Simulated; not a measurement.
Neutral flerovium, configuration [Rn] 5f14 6d10 7s2 6f2 (a chosen configuration; the ground configuration is not known). All-electron calculation, Dirac Kohn-Sham, PBE, spin-unpolarised, spherical densities, finite nucleus; open shells fill j = l - 1/2 first; Fermi nuclear charge, rms radius 6.1 fm (estimated from 0.836 A^(1/3) + 0.57 fm). Program: a radial shooting solver on a logarithmic mesh with Libxc functionals.

Radial electron density D(r) = 4 pi r^2 rho(r):

| r (bohr) | D(r) (e/bohr) |
|---|---|
| 0.002198 | 156.9 |
| 0.002621 | 174.0 |
| 0.00315 | 190.0 |
| 0.003757 | 202.3 |
| 0.00448 | 210.2 |
| 0.005385 | 212.6 |
| 0.006421 | 209.1 |
| 0.007656 | 200.7 |
| 0.009203 | 189.0 |
| 0.01097 | 179.2 |
| 0.01309 | 175.0 |
| 0.01573 | 180.4 |
| 0.01876 | 195.1 |
| 0.02237 | 214.2 |
| 0.02688 | 229.4 |
| 0.03206 | 230.4 |
| 0.03823 | 217.0 |
| 0.04595 | 198.5 |
| 0.05479 | 193.7 |
| 0.06534 | 209.3 |
| 0.07853 | 232.4 |
| 0.09365 | 233.8 |
| 0.1117 | 205.6 |
| 0.1342 | 171.9 |
| 0.1601 | 168.0 |
| 0.1909 | 183.9 |
| 0.2294 | 178.2 |
| 0.2736 | 136.8 |
| 0.3262 | 93.27 |
| 0.3921 | 77.41 |
| 0.4676 | 79.14 |
| 0.5575 | 72.99 |
| 0.6702 | 55.41 |
| 0.7991 | 39.07 |
| 0.9529 | 28.28 |
| 1.145 | 20.90 |
| 1.366 | 15.23 |
| 1.629 | 10.30 |
| 1.958 | 6.063 |
| 2.334 | 3.120 |
| 2.784 | 1.324 |
| 3.346 | 0.4375 |
| 3.99 | 0.1488 |
| 4.758 | 0.09357 |
| 5.719 | 0.1209 |
| 6.819 | 0.1664 |
| 8.132 | 0.2049 |
| 9.775 | 0.2147 |
| 11.66 | 0.1809 |
| 13.9 | 0.1119 |
| 16.71 | 0.04621 |
| 19.92 | 0.01430 |
| 23.75 | 0.003074 |
| 28.55 | 0.0003899 |

D(r) has 6 maxima, at r = 0.00530, 0.0298, 0.0864, 0.205, 0.471, 9.32 bohr, and minima at 0.0131, 0.0522, 0.149, 0.398, 4.76 bohr, inside which lie 2.29, 10.47, 30.23, 63.50, 112.10 electrons.

The run behind this took 0.3 s of wall time on one thread (processor not recorded).
